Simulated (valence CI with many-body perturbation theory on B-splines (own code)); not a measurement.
# Ds45+: E2, M1 decay

Computed by configuration interaction combined with many-body perturbation theory (CI+MBPT): five valence electrons over a frozen Dirac-Fock core [Kr] 4d10 4f14, radial functions for each j: 9 s, 9 p, 8 d, 6 f, 3 g, 1 h, with the one-electron correlation potential Σ1, the two-electron term Σ2, the three-electron term Σ3, Breit, model QED; selected CI, second order for the rest (own B-spline code, finite nucleus).

No measured spectrum was set against this ion. As an estimate, large intervals hold to a few tenths of a per cent, small ones and those within an open d or f shell to about a per cent. The list stops below the first excitations out of the core. The start configuration was taken from a lighter ion of the sequence.

Lines 1 to 6 of 6 in falling wavelength, among levels below 355.36 eV, chosen from the decays that carry over 1 % of a level's rate. Wavelengths and rates use the calculated energies. Electric multipoles are in the length gauge, E1 and E2 with the static RPA response of the core. S is in atomic units (e²a₀⁴ for E2 and M2, e²a₀⁶ for E3), for M1 in squared Bohr magnetons. Weak lines are less certain than strong ones. Lines between different terms over intervals too small for the method are left out, as are lines whose strength nearly cancels.

Levels are named by their leading jj configuration (3d3/2^4 stands for four electrons in 3d with j = 3/2), which in mixed levels can hold well under half, so a name can repeat and another be missing.

| λ vac (Å) | Upper | Lower | Type | A (s⁻¹) | S (a.u.) |
| --- | --- | --- | --- | --- | --- |
| 53.58 | (5s^2 5p1/2 5p3/2^2) J=3/2 | (5s^2 5p1/2^2 5p3/2) J=3/2 | M1 | 1.03e+08 | 2.35e+00 |
| 53.58 | (5s^2 5p1/2 5p3/2^2) J=3/2 | (5s^2 5p1/2^2 5p3/2) J=3/2 | E2 | 1.09e+07 | 1.72e-02 |
| 52.61 | (5s^2 5p1/2 5p3/2^2) J=5/2 | (5s^2 5p1/2^2 5p3/2) J=3/2 | E2 | 3.99e+07 | 8.62e-02 |
| 52.61 | (5s^2 5p1/2 5p3/2^2) J=5/2 | (5s^2 5p1/2^2 5p3/2) J=3/2 | M1 | 1.74e+07 | 5.62e-01 |
| 51.31 | (5s^2 5p1/2 5p3/2^2) J=1/2 | (5s^2 5p1/2^2 5p3/2) J=3/2 | M1 | 5.61e+07 | 5.62e-01 |
| 51.31 | (5s^2 5p1/2 5p3/2^2) J=1/2 | (5s^2 5p1/2^2 5p3/2) J=3/2 | E2 | 3.15e+07 | 2.00e-02 |

Time and hardware: the calculation behind this took 2.2 min of wall time on one thread of Arm Neoverse V1. The host was shared, so the time is rough.
